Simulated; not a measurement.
Bk III, configuration [Xe] 4f14 5d10 5f9 6s1 6p6 7s1 (not the ground configuration). Method: scalar-relativistic Kohn-Sham, PW91, spin-polarised, spherical densities, finite nucleus; open shells are filled with parallel spins first (spin-orbit coupling, left out, can overturn this in heavy ions); Fermi nuclear charge, rms radius 5.82 fm (estimated from 0.836 A^(1/3) + 0.57 fm); computed with a radial shooting solver on a logarithmic mesh with Libxc functionals. Some entries of the table are withheld. Estimate them.

orbital,occ.,eigenvalue (hartree),<1/r> (bohr^-1)
1s up,1,-4854.121,135.3
1s down,1,-4854.117,135.3
2s up,1,-927.1360,31.93
2s down,1,-927.1333,31.93
2p up,3,-755.6615,25.86
2p down,3,-755.6589,25.86
3s up,1,-238.5624,11.71
3s down,1,-238.5378,11.71
3p up,3,-191.5377,10.02
3p down,3,-191.5119,10.02
3d up,5,-153.9123,9.237
3d down,5,-153.8916,9.237
4s up,1,-63.13995,5.129
4s down,1,-63.12226,5.128
4p up,3,-47.80560,4.448
4p down,3,-47.79001,4.448
4d up,5,-33.49015,4.016
4d down,5,-33.47280,4.016
4f up,7,-18.74085,3.677
4f down,7,-18.71548,3.678
5s up,1,-14.89415,2.352
5s down,1,-14.81763,2.358
5p up,3,-10.04112,2.010
5p down,3,-9.94286,2.017
5d up,5,-5.23785,1.682
5d down,5,-5.11737,1.689
6s up,1,-2.75733,(1)
6s down,0,-2.62394,(2)
6p up,3,-1.59210,0.7937
6p down,3,-1.48797,0.7793
5f up,7,(3),1.132
5f down,2,(4),1.121
7s up,1,-0.64440,0.3947
7s down,0,-0.59709,0.3887

Answer. 
(1) 6s up <1/r> (bohr^-1): 1.008
(2) 6s down <1/r> (bohr^-1): 0.9990
(3) 5f up eigenvalue (hartree): -0.89329
(4) 5f down eigenvalue (hartree): -0.76270

Time and hardware: the calculation behind this took 0.38 s (wall time) on one thread (processor not recorded).
